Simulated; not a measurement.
Values are calculated unless marked as measured or tabulated.
Rf3+, configuration [Rn] 5f14 7s1. Level of theory: Dirac Kohn-Sham, LDA (Slater exchange, Perdew-Zunger correlation), spin-unpolarised, spherical densities, point nucleus (a radial shooting solver on a logarithmic mesh with Libxc functionals).

Normalised radial functions P(r) = r R(r) (large component), r in bohr:

r           6p1/2    6p3/2
0.002281   0.0490   0.0086
0.003091   0.0636   0.0145
0.004223   0.0836   0.0243
0.005769   0.1095   0.0397
0.007882   0.1412   0.0629
0.01068    0.1751   0.0942
0.01459    0.2049   0.1334
0.01994    0.2128   0.1709
0.02702    0.1745   0.1859
0.03691    0.0641   0.1478
0.05043   -0.1110   0.0300
0.06889   -0.2683  -0.1427
0.09337   -0.2557  -0.2510
0.1276     0.0177  -0.1441
0.1743     0.3546   0.1706
0.2381     0.3044   0.3474
0.3226    -0.2144   0.0608
0.4408    -0.5804  -0.4264
0.6022    -0.1379  -0.3914
0.8227     0.7042   0.2723
1.115      1.0703   0.8642
1.523      0.8127   0.9217
2.081      0.3652   0.5688
2.82       0.0980   0.2171
3.853      0.0128   0.0441
5.263      0.0007   0.0040
7.191      0.0000   0.0001

6p1/2: eigenvalue -78.168 eV, 4 radial nodes at r = 0.0418, 0.126, 0.289, 0.634 bohr, <r> = 1.25 bohr, 90 % of the charge inside 1.80 bohr. 6p3/2: eigenvalue -57.068 eV, 4 radial nodes at r = 0.0534, 0.149, 0.335, 0.736 bohr, <r> = 1.51 bohr, 90 % of the charge inside 2.17 bohr.

Cost: the calculation behind this took 0.3 s on one thread of Arm Neoverse N1. The host was shared with other jobs, which can slow a run.
